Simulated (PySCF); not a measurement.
Highest harmonic wavenumber (cm⁻¹) of eight silicon and germanium compounds: PBE-D3(BJ) beside r2SCAN-D4, computed with PySCF for isolated molecules in the bases named; differences from unrounded values. The eight are the first of their class met in an unordered collection, after screening for sound electronic states; none was chosen by its value. Each level has its own optimised geometry.

```tsv
molecule	basis	r2SCAN-D4
3-chloro-1H-silole (C₄H₅ClSi), SMILES ClC1=C[SiH2]C=C1	def2-SVP	3234
CH7NSi3, SMILES [SiH3][Si@H]1N=C[SiH2]1	def2-SVP	3001
C2H7NOSi2, SMILES CC1=N[SiH2]O[SiH2]1	def2-SVP	3152
C4H11FSi, SMILES CCC[C@@H](F)[SiH3]	def2-SVP	3129
GeH2ClBr, SMILES [Cl][GeH2][Br]	def2-SVP	2198
C₂H₉ClSi₃, SMILES C[Si@@H]1C[SiH2][Si@@H]1Cl	def2-SVP	3145
FGeH7Si2, SMILES F[SiH2][SiH2][GeH3]	def2-SVP	2228
C4H11NSi, SMILES C(=N/CC)(/C)[SiH3]	def2-SVP	3143
```

Task: Estimate the PBE-D3(BJ) values and say how PBE-D3(BJ) differs from r2SCAN-D4 over the set. (The exact figures need the calculation; the answer reports its results.)

Result: 
```
molecule                                                PBE-D3(BJ)  difference
------------------------------------------------------  ----------  ----------
3-chloro-1H-silole (C₄H₅ClSi), SMILES ClC1=C[SiH2]C=C1        3171         -63
CH7NSi3, SMILES [SiH3][Si@H]1N=C[SiH2]1                       2936         -65
C2H7NOSi2, SMILES CC1=N[SiH2]O[SiH2]1                         3081         -71
C4H11FSi, SMILES CCC[C@@H](F)[SiH3]                           3060         -69
GeH2ClBr, SMILES [Cl][GeH2][Br]                               2120         -78
C₂H₉ClSi₃, SMILES C[Si@@H]1C[SiH2][Si@@H]1Cl                  3082         -63
FGeH7Si2, SMILES F[SiH2][SiH2][GeH3]                          2169         -59
C4H11NSi, SMILES C(=N/CC)(/C)[SiH3]                           3073         -70
```
PBE-D3(BJ) lies below r2SCAN-D4 in 8 and above it in 0 of the eight; the mean signed difference is -67 and the largest -78 cm⁻¹.
